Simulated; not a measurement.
Several starts with the same atoms were relaxed. HfI4. Multiplicity 1 throughout.

The numbers are results of PBE-D3(BJ)/def2-TZVP with def2 ECPs, restricted as run, not measurements.

```
                                          start                                                                                                         first stationary point          final structure  point group  ΔE (kcal/mol)
-  --------------------------------------------  -----------------------------------------------------------------------------------------------------------------------------  -----------------------  -----------  -------------
A  square pyramidal with the centre at the apex  first-order saddle (D4h; square planar; against the end: Hf–I 2.76 against 2.69 Å; sorted bond angles differing by up to 70°)  same bonds, tetrahedral           Td            0.0
B                                 square planar  first-order saddle (D4h; square planar; against the end: Hf–I 2.76 against 2.69 Å; sorted bond angles differing by up to 71°)  same bonds, tetrahedral           Td            0.0
C                                        seesaw                                                                                                                        minimum  same bonds, tetrahedral           Td            0.0
D                        trigonal monopyramidal                                                                                                                        minimum  same bonds, tetrahedral           Td            0.0
E                                   tetrahedral                                                                                                                        minimum  same bonds, tetrahedral           Td            0.0
```

A symmetric start tends to keep its symmetry and may stop on a saddle point; such points were followed down their imaginary modes. ΔE is the electronic energy of the final structure above the lowest one found. Bonds are judged by distance (1.2 times the sum of covalent radii, 1.32 for bridging hydrogen, 1.5 where pieces are held stiffly; atoms across a flat four-ring of two O, N, S or halogen bridges, and doubly bridged s-block atoms, are not joined). A few starts can't show that the lowest structure is among them.
Spin–orbit coupling is left out, which matters for heavy atoms.
